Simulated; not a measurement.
All-electron atom: Rh in [Kr] 4d8 5s1 (the NIST ground configuration). Method: Dirac Kohn-Sham, LDA (Slater exchange, Perdew-Zunger correlation), spin-unpolarised, spherical densities, point nucleus; open shells fill j = l - 1/2 first; computed with a radial shooting solver on a logarithmic mesh with Libxc functionals.

Radial electron density D(r) = 4 pi r^2 rho(r):

r (bohr),D(r) (e/bohr)
0.002315,4.627
0.002673,5.881
0.003112,7.533
0.003594,9.469
0.004151,11.82
0.004794,14.65
0.005537,17.98
0.006445,22.09
0.007444,26.51
0.008597,31.39
0.009928,36.59
0.01156,42.18
0.01335,47.27
0.01542,51.75
0.0178,55.23
0.02056,57.33
0.02394,57.78
0.02764,56.59
0.03192,54.25
0.03687,51.56
0.04292,49.59
0.04957,49.72
0.05725,52.51
0.06611,57.78
0.07635,64.23
0.08889,69.89
0.1027,71.71
0.1186,68.77
0.1369,61.78
0.1594,53.16
0.1841,47.70
0.2126,47.30
0.2455,51.20
0.2835,55.61
0.3301,55.74
0.3812,49.22
0.4403,37.88
0.5084,26.08
0.5919,17.60
0.6836,14.66
0.7895,14.93
0.9118,15.61
1.053,14.82
1.226,12.25
1.416,9.134
1.635,6.290
1.888,4.150
2.198,2.641
2.539,1.720
2.932,1.108
3.386,0.6904
3.91,0.4054
4.552,0.2107
5.257,0.1012
6.072,0.04247
7.012,0.01518
8.163,0.004188
9.427,0.0009937
10.89,0.0001853

D(r) has 4 maxima, at r = 0.0230, 0.101, 0.307, 0.919 bohr, and minima at 0.0458, 0.199, 0.717 bohr, inside which lie 2.04, 11.13, 29.17 electrons.

Time and hardware: the run behind this took 0.1 s on one thread (processor not recorded).
